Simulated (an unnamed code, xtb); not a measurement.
Pulling on the Si4–C2 bond in C3H10O3Si (SMILES CC(C)[Si](O)(O)O) (multiplicity 1 held, fragments rigid). Energies count from the point at 1.867 Å.
Geometry at that point (charge 0, multiplicity 1):
```json
[
 {"atom": "C", "x (Å)": "-1.1774", "y (Å)": "1.7408", "z (Å)": "-0.8057"},
 {"atom": "C", "x (Å)": "-1.1831", "y (Å)": "0.3429", "z (Å)": "-0.1703"},
 {"atom": "C", "x (Å)": "-1.8360", "y (Å)": "-0.6840", "z (Å)": "-1.1067"},
 {"atom": "Si", "x (Å)": "0.5268", "y (Å)": "-0.1880", "z (Å)": "0.3602"},
 {"atom": "O", "x (Å)": "1.4081", "y (Å)": "-0.2585", "z (Å)": "-1.0339"},
 {"atom": "O", "x (Å)": "1.2031", "y (Å)": "0.8245", "z (Å)": "1.4641"},
 {"atom": "O", "x (Å)": "0.5374", "y (Å)": "-1.6211", "z (Å)": "1.1648"},
 {"atom": "H", "x (Å)": "-0.5693", "y (Å)": "1.7571", "z (Å)": "-1.7125"},
 {"atom": "H", "x (Å)": "-0.7836", "y (Å)": "2.4980", "z (Å)": "-0.1234"},
 {"atom": "H", "x (Å)": "-2.1904", "y (Å)": "2.0477", "z (Å)": "-1.0797"},
 {"atom": "H", "x (Å)": "-1.7744", "y (Å)": "0.3890", "z (Å)": "0.7519"},
 {"atom": "H", "x (Å)": "-2.8485", "y (Å)": "-0.3737", "z (Å)": "-1.3790"},
 {"atom": "H", "x (Å)": "-1.2632", "y (Å)": "-0.7929", "z (Å)": "-2.0300"},
 {"atom": "H", "x (Å)": "-1.9137", "y (Å)": "-1.6694", "z (Å)": "-0.6411"},
 {"atom": "H", "x (Å)": "2.3327", "y (Å)": "-0.5111", "z (Å)": "-0.9644"},
 {"atom": "H", "x (Å)": "1.3603", "y (Å)": "1.7313", "z (Å)": "1.1931"},
 {"atom": "H", "x (Å)": "0.2649", "y (Å)": "-2.4019", "z (Å)": "0.6785"}
]
```

```tsv
level	energy at R = 5.042 Å (eV)	cost
GFN2-xTB	4.560	-
R-HF/cc-pV(D+d)Z	7.696	-
U-HF/cc-pV(D+d)Z	3.320	-
R-MP2/cc-pV(D+d)Z	5.008	-
U-MP2/cc-pV(D+d)Z	4.483	-
R-SCS-MP2/cc-pV(D+d)Z	4.650	-
U-SCS-MP2/cc-pV(D+d)Z	4.417	-
R-CCSD/cc-pV(D+d)Z	5.290	-
U-CCSD/cc-pV(D+d)Z	4.280	-
R-CCSD(T)/cc-pV(D+d)Z	4.095	-
U-CCSD(T)/cc-pV(D+d)Z	4.351	-
CASSCF(2,2)/cc-pV(D+d)Z	3.765	-
SC-NEVPT2 on CASSCF(2,2)/cc-pV(D+d)Z	4.334	×1
FIC-NEVPT4(SD) on CASSCF(2,2)/cc-pV(D+d)Z	4.313	×1
FIC-MRCISD on CASSCF(2,2)/cc-pV(D+d)Z	4.186	-
FIC-MRCISD+Q on CASSCF(2,2)/cc-pV(D+d)Z	4.308	×4
```

The rows run from 3.320 (U-HF/cc-pV(D+d)Z) to 7.696 eV (R-HF/cc-pV(D+d)Z). In cc-pV(D+d)Z the value moves R-HF 7.696, R-MP2 5.008, R-CCSD 5.290, R-CCSD(T) 4.095, a shift of -3.601 from R-HF to R-CCSD(T). At this distance the bond is broken and restricted coupled cluster fails: R-CCSD ends too high and the perturbative triples of R-CCSD(T) overshoot downwards (compare 4.308 eV from FIC-MRCISD+Q and 4.351 eV from U-CCSD(T)), so neither value is the bond's true energy.

R- and RO- levels are restricted; in cc, def2 and unpolarised 6-31G sets they are followed outwards from rest. Unrestricted levels (U-) break spin symmetry where that is lower. Active spaces are followed from a long bond inwards. Curves can end on different states.

Frozen-core correlation.

Doubts at one or more of the structures used: a restricted determinant that unrestricted orbitals would lower (R-HF/cc-pV(D+d)Z, R-MP2/cc-pV(D+d)Z, R-SCS-MP2/cc-pV(D+d)Z, R-CCSD/cc-pV(D+d)Z, R-CCSD(T)/cc-pV(D+d)Z); a spin-contaminated determinant (U-HF/cc-pV(D+d)Z, U-MP2/cc-pV(D+d)Z, U-SCS-MP2/cc-pV(D+d)Z, U-CCSD/cc-pV(D+d)Z, U-CCSD(T)/cc-pV(D+d)Z); other coupled-cluster roots lie near (R-CCSD/cc-pV(D+d)Z, R-CCSD(T)/cc-pV(D+d)Z).

Codes used: unnamed code; xtb for the GFN methods.  The GFN methods have no spin term and hold the electronic entropy of 300 K.

Costs are rough ratios of core time to SC-NEVPT2 on CASSCF(2,2)/cc-pV(D+d)Z (about 30 s over the structures, on one shared machine); a dash marks a level with no comparable run of its own.
